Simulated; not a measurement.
The numbers below are computed, except where a source is named.
Effect of the nuclear size on neutral livermorium, [Rn] 5f14 6d10 7s2 7p4. Code: a radial shooting solver on a logarithmic mesh with Libxc functionals. Model: Dirac Kohn-Sham, relativistic LDA (MacDonald-Vosko exchange, VWN5 correlation), spin-unpolarised, spherical densities, finite nucleus; open shells fill j = l - 1/2 first; Fermi nuclear charge, rms radius 6.12 fm. The rms radius is varied about that value; shifts are against it.

rms radius (fm),total energy shift (eV),density at nucleus (e/bohr^3),1s1/2 shift (meV),2s1/2 shift (meV),6s1/2 shift (meV),6p1/2 shift (meV),7s1/2 shift (meV),7p1/2 shift (meV),7p3/2 shift (meV)
5.3328,-971,5.672e+07,-335000,-75100,-417,-67.6,-61.8,-4.59,3.28
5.7124,-504,5.289e+07,-174000,-39000,-216,-35.2,-32.1,-2.39,1.70
6.1226,0,4.927e+07,0.000,0.000,0.000,0.000,0.000,0.000,0.000
6.5206,489,4.621e+07,169000,37700,209,34.2,31.0,2.33,-1.66
7.6349,1860,3.932e+07,641000,143000,792,131,117,8.89,-6.31

Slopes of the eigenvalues against <r^2> in GHz/fm^2, as finite differences over the two radii next to the reference (eigenvalue slopes, not the field-shift constants of lines): 1s1/2 8390000, 2s1/2 1880000, 6s1/2 10400, 6p1/2 1700, 7s1/2 1540, 7p1/2 115, 7p3/2 -82.2.

Run times: 5 timed runs behind this took 0.18 s of wall time each, on one thread (processor not recorded).
